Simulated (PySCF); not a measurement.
A side-by-side comparison of computed properties.

First species: 2,3-dihydrofuran, C4H6O.
SMILES: `C1=COCC1`

Second species: Si(vinyl)3(NMeEt), C9H17NSi.
InChI=1S/C9H17NSi/c1-6-10(5)11(7-2,8-3)9-4/h7-9H,2-4,6H2,1,5H3

Levels: B3LYP/def2-SVPD for HOMO energy, LUMO energy, HOMO–LUMO gap and static isotropic polarisability; TDDFT B3LYP/def2-SVPD for lowest singlet excitation; TDA B3LYP/def2-SVPD for lowest triplet excitation (Tamm–Dancoff). Geometries: PBE0-D3(BJ)/def2-SVP. Each species is one conformer at its optimised geometry, gas phase, non-relativistic unless stated; the electronic structure was computed with PySCF and density fitting.

| property | column X | column Y |
| --- | --- | --- |
| HOMO energy | -5.91 eV | -5.85 eV |
| LUMO energy | 0.50 eV | -0.64 eV |
| HOMO–LUMO gap | 6.41 eV | 5.21 eV |
| lowest singlet excitation | 5.44 eV | 4.37 eV |
| lowest triplet excitation (Tamm–Dancoff) | 3.98 eV | 4.15 eV |
| static isotropic polarisability | 49.8 au | 143.9 au |

Task: Which column belongs to which species?

Result: Column X is the first species and column Y the second. The first has 11 atoms and 38 electrons, the second 28 and 92.

Task: How does each property change from the first species to the second?

Result: HOMO energy +0.06 eV; LUMO energy -1.14 eV; HOMO–LUMO gap -1.20 eV; lowest singlet excitation -1.07 eV; lowest triplet excitation (Tamm–Dancoff) +0.17 eV; static isotropic polarisability +94.1 au.

On the first: The polarisability is 7.37 Å³ as a volume (1 au = 0.148185 Å³), or 1.31 au for each of the 38 electrons. The vertical singlet–triplet gap S1 − T1 is 1.46 eV (TDDFT singlet less Tamm–Dancoff triplet).

On the second: The polarisability is 21.33 Å³ as a volume (1 au = 0.148185 Å³), or 1.56 au for each of the 92 electrons. In wavenumbers S1 is 35200 cm⁻¹ (1 eV = 8065.54 cm⁻¹).

Time and hardware: of two timed runs behind this (TDDFT B3LYP/def2-SVPD; inputs of 11 to 28 atoms), the shorter took 20 s of wall time and the longer 57 s, on 1 to 2 threads of AMD EPYC 9R45 (where recorded). Some hosts were shared with other jobs.
